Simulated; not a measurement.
Reactions of C2H4BP, SMILES `C#CBP`.

Program: an electronic-structure code. Geometries: PBE0-D4/def2-TZVP. ΔE: electronic, gas phase. CCSD(T)/CBS is the MP2 limit (def2-TZVPP, def2-QZVPP) plus CCSD(T) − MP2 in def2-TZVPP, frozen cores. This one scheme is used for every species, atoms too. Open shells (•) are unrestricted, without spin–orbit coupling. Spin–orbit coupling would lower the free atoms: a little for B, C. One conformer a species, not always the lowest.

(1) Order these by ΔE at CCSD(T)/CBS, lowest first. (Estimate.)
A. `C#CBP` + `O[SiH3]` → `[SiH3]OP` + `BC#C`
B. `C#CBP` + H₂O → `C#CBO` + PH₃
C. `C#CBP` + `BC` → `C#CBBC` + PH₃
D. `C#CBP` + `N=CF` → `F/C=N/P` + `BC#C`
E. `C#CBP` → B• + 2 C• + 4 H• + P•

Largest T1 diagnostic: 0.017, for `C#CBP`.

## Answers

(1) B (-25.7 kcal/mol), C (+8.2 kcal/mol), A (+10.7 kcal/mol), D (+14.4 kcal/mol), E (+718.8 kcal/mol).

Wall-clock times of runs on species here: PBE0-D4/def2-TZVP vibrational analysis (10 runs), 0.8 s to 7.4 min each. They ran on 2 threads of various AMD EPYC, Arm Neoverse and Intel Xeon processors (where recorded). Some shared hosts; development build.
